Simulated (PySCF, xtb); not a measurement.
C₅H₁₂Si, SMILES [SiH3]CC1CCC1.

GFN2-xTB run with xtb 6.7.1 at its own geometry gives an orbital gap of 5.84 eV and a dipole moment of 0.31 D.

Geometry: r2SCAN-D4/def2-SVP. One conformer was computed; it need not be the lowest.

What does M06-2X/def2-TZVP (PySCF) give? (Estimate from the structure and the level; the computed values follow.)

gap 10.56 eV (levels -9.13 and 1.43 eV), dipole 0.76 D.
